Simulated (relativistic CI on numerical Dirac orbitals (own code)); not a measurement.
# Energy levels of Es XIII

Calculated at this level of theory: Dirac-Coulomb-Breit CI, orbitals from a KLI potential per configuration, model QED (radiative potential, 1s self-energy scaled to tabulated hydrogen-like ionisation energies), unscaled Slater integrals (own radial code, finite nucleus).

CI space (outside the closed core [Xe] 4f14 5d10 6s2): 5f⁵6p², 5f⁶7s. The list is cut by size and lacks configurations that can hold low levels.

```tsv
No.	Configuration	Term	J	E (eV)	%	Lifetime (s)	jj configuration (%)
1	5f⁵(6H°)6p²(1S)	⁶H°	5/2	0.0000	35		5f5/2^5 6p1/2^2 (68)
2	5f⁵(6H°)6p²(1S)	⁶H°	7/2	1.4514	34	9.18e-03	5f5/2^4 5f7/2 6p1/2^2 (76)
3	5f⁵(6F°)6p²(1S)	⁶F°	5/2	2.2032	16	8.48e-03	5f5/2^4 5f7/2 6p1/2^2 (61)
4	5f⁵(6F°)6p²(1S)	⁶F°	3/2	2.3623	30	1.86e-02	5f5/2^4 5f7/2 6p1/2^2 (81)
5	5f⁵(6H°)6p²(1S)	⁶H°	9/2	2.5680	27	1.56e-02	5f5/2^3 5f7/2^2 6p1/2^2 (52)
6	5f⁵(6F°)6p²(1S)	⁶F°	1/2	2.5897	42	1.34e+00	5f5/2^4 5f7/2 6p1/2^2 (62)
7	5f⁵(6H°)6p²(1S)	⁶H°	11/2	3.3459	20	5.16e-02	5f5/2^3 5f7/2^2 6p1/2^2 (40)
8	5f⁵(6F°)6p²(1S)	⁶F°	7/2	3.4142	20	1.27e-02	5f5/2^3 5f7/2^2 6p1/2^2 (47)
9	5f⁵(4M°)6p²(1S)	⁴M°	15/2	3.7639	15		5f5/2^4 5f7/2 6p1/2^2 (86)
10	5f⁵(6H°)6p²(1S)	⁶H°	13/2	3.8556	17	2.74e-01	5f5/2^4 5f7/2 6p1/2^2 (50)
11	5f⁵(6F°)6p²(1S)	⁶F°	9/2	4.3382	19	4.07e-02	5f5/2^4 5f7/2 6p1/2^2 (40)
12	5f⁵(6F°)6p²(1S)	⁶F°	5/2	4.6286	16	2.07e-03	5f5/2^3 5f7/2^2 6p1/2^2 (69)
13	5f⁵(6F°)6p²(1S)	⁶F°	11/2	5.0738	19	1.84e-02	5f5/2^4 5f7/2 6p1/2^2 (42)
14	5f⁵(6H°)6p²(1S)	⁶H°	15/2	5.1627	20	1.08e-02	5f5/2^3 5f7/2^2 6p1/2^2 (76)
15	5f⁵(4F°)6p²(1S)	⁴F°	3/2	5.2262	32	2.61e-03	5f5/2^3 5f7/2^2 6p1/2^2 (77)
16	5f⁵(4I°)6p²(1S)	⁴I°	9/2	5.2820	30	2.65e-03	5f5/2^3 5f7/2^2 6p1/2^2 (60)
17	5f⁵(4P°)6p²(1S)	⁴P°	5/2	5.3748	14	3.07e-03	5f5/2^3 5f7/2^2 6p1/2^2 (55)
18	5f⁵(4L°)6p²(1S)	⁴L°	13/2	5.4083	24	7.53e-03	5f5/2^3 5f7/2^2 6p1/2^2 (49)
19	5f⁵(4K°)6p²(1S)	⁴K°	11/2	5.4322	21	5.37e-03	5f5/2^3 5f7/2^2 6p1/2^2 (53)
20	5f⁵(4G°)6p²(1S)	⁴G°	7/2	5.9838	17	3.07e-03	5f5/2^3 5f7/2^2 6p1/2^2 (65)
21	5f⁵(2P°)6p²(3P)	⁴D°	1/2	6.0858	35	2.70e-03	5f5/2^3 5f7/2^2 6p1/2^2 (59)
22	5f⁵(4M°)6p²(1S)	⁴M°	17/2	6.1267	23	7.30e-03	5f5/2^3 5f7/2^2 6p1/2^2 (94)
23	5f⁵(6P°)6p²(1S)	⁶P°	3/2	6.1389	26	1.25e-02	5f5/2^3 5f7/2^2 6p1/2^2 (59)
24	5f⁵(2G°)6p²(3P)	⁴H°	7/2	6.6937	24	2.72e-03	5f5/2^3 5f7/2^2 6p1/2^2 (46)
25	5f⁵(4H°)6p²(1S)	⁴H°	9/2	6.8134	16	7.94e-03	5f5/2^3 5f7/2^2 6p1/2^2 (84)
26	5f⁵(4L°)6p²(1S)	⁴L°	15/2	6.8469	22	9.32e-03	5f5/2^3 5f7/2^2 6p1/2^2 (82)
27	5f⁵(4I°)6p²(1S)	⁴I°	9/2	6.9373	19	3.49e-03	5f5/2^4 5f7/2 6p1/2^2 (41)
28	5f⁵(4M°)6p²(1S)	⁴M°	19/2	7.0500	20	8.47e-02	5f5/2^3 5f7/2^2 6p1/2^2 (78)
29	5f⁵(4H°)6p²(1S)	⁴H°	11/2	7.1248	15	8.41e-03	5f5/2^3 5f7/2^2 6p1/2^2 (63)
30	5f⁵(4G°)6p²(1S)	⁴G°	5/2	7.1947	22	2.34e-03	5f5/2^3 5f7/2^2 6p1/2^2 (50)
```

Energies count from the lowest computed level; ° marks odd parity; lifetimes are radiative, by E1, M1, E2, M2 decay to levels of this space only; some are left blank where a channel outside the calculation adds to the decay or the decay crosses a small, uncertain gap. Percentages are summed over parent terms; the parents shown are those of the largest component, closed shells are left out there. Filled j subshells are mostly left out of the jj labels.

The mean weight of the leading LS term, summed over parents, in these 30 levels is 23 %, and that of the leading jj configuration (from the same eigenvectors) 62 %, so jj coupling describes them better and the LS labels are nominal.

At this charge energies of transitions that change n are usually good to better than 1 %, and those within a shell (Δn = 0) to a few per cent. Terms inside the open d or f shell come out 10 to 20 % too wide with unscaled integrals. Levels and lines within the n = 5 or 6 shells can be off by up to 10 % or somewhat more, and those that change n by about 2 %, since core polarisation is missing.

LS names give the leading component of a level, which can be under half, so a name can repeat, a term be missing and a line seem to break the LS rules.

Timing: the run behind this needed 10 s of wall time on one thread (processor not recorded).
